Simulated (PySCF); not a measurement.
Ge(H)2(Vi)(OH), SMILES C=[CH][GeH2][OH] (C₂H₆GeO) (CAM-B3LYP/def2-SVP optimised geometry):

```
10

Ge    -1.540    -0.687     0.000
O     -2.202     0.968     0.000
C      0.397    -0.687     0.000
C      1.106    -1.061    -1.066
H     -2.044    -1.294    -1.312
H     -2.082    -1.437     1.234
H     -2.090     1.437     0.835
H      0.934    -0.374     0.904
H      0.625    -1.382    -1.996
H      2.202    -1.065    -1.065
```

Method: CAM-B3LYP/def2-TZVP (PySCF 2.14.0).

### Question
What are the frontier orbital energies and the dipole moment?

### Answer
HOMO-2 -10.48 eV, HOMO-1 -9.56 eV, HOMO -9.46 eV, LUMO 0.46 eV, LUMO+1 1.81 eV; dipole moment 1.84 D.

On the same geometry PBE/def2-TZVP (PySCF) gives HOMO-2 -7.62 eV, HOMO-1 -6.97 eV, HOMO -6.60 eV, LUMO -1.63 eV, LUMO+1 -0.06 eV; dipole moment 1.71 D.

Meta-Löwdin charges at CAM-B3LYP/def2-TZVP: Ge1 0.77, O2 -0.75, C3 -0.33, C4 -0.21, H5 -0.08, H6 -0.10, H7 0.34, H8 0.12, H9 0.12, H10 0.12.
